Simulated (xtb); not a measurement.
C$_{7}$H$_{7}$, doublet, geometry from GFN2-xTB. Base run: GFN2-xTB in xtb.

xtb was given this input:
```
$ xtb mol.xyz --gfn 2 --chrg 0 --uhf 1 --json

# file mol.xyz
14

C      2.41299101     0.07473078     0.29102240
C      0.92869919     0.00577774     0.10081863
C      0.25779979    -1.17268202    -0.09098957
C     -1.08620540    -1.30686738    -0.25613073
C     -1.85765373    -0.14513915    -0.22702782
C     -1.23616296     1.07514549    -0.03506093
C      0.13561123     1.15624710     0.12713801
H      2.66986056    -0.20663512     1.31262620
H      2.91548459    -0.61637600    -0.38223585
H      2.78120235     1.08158162     0.10908715
H     -1.55154440    -2.26988216    -0.40523349
H     -2.92868068    -0.20769459    -0.35490791
H     -1.82814787     1.97928484    -0.01252415
H      0.61135048     2.11644615     0.27456814
```

The base run was repeated with changes; each row names its change, and settings that it needs were set with it.

```json
[
 {"change": "base", "ΔE vs base (kcal/mol)": "0.000", "SCF cycles": "11", "dipole (D)": "0.73"},
 {"change": "charge = 2; multiplicity = 2", "ΔE vs base (kcal/mol)": "727.0", "SCF cycles": "14", "dipole (D)": "-"},
 {"change": "charge = 1; multiplicity = 3", "ΔE vs base (kcal/mol)": "316.1", "SCF cycles": "14", "dipole (D)": "-"},
 {"change": "charge = 1; multiplicity = 1", "ΔE vs base (kcal/mol)": "278.7", "SCF cycles": "13", "dipole (D)": "-"},
 {"change": "charge = -1; multiplicity = 1", "ΔE vs base (kcal/mol)": "-113.4", "SCF cycles": "12", "dipole (D)": "-"},
 {"change": "charge = 0; multiplicity = 4", "ΔE vs base (kcal/mol)": "108.0", "SCF cycles": "14", "dipole (D)": "1.14"},
 {"change": "charge = 0; multiplicity = 6", "ΔE vs base (kcal/mol)": "225.7", "SCF cycles": "11", "dipole (D)": "1.07"}
]
```

All states are at the same geometry, so the differences are vertical. In GFN-xTB differences between charges lack an empirical shift and aren't ionisation energies, and spin states lack spin polarisation.
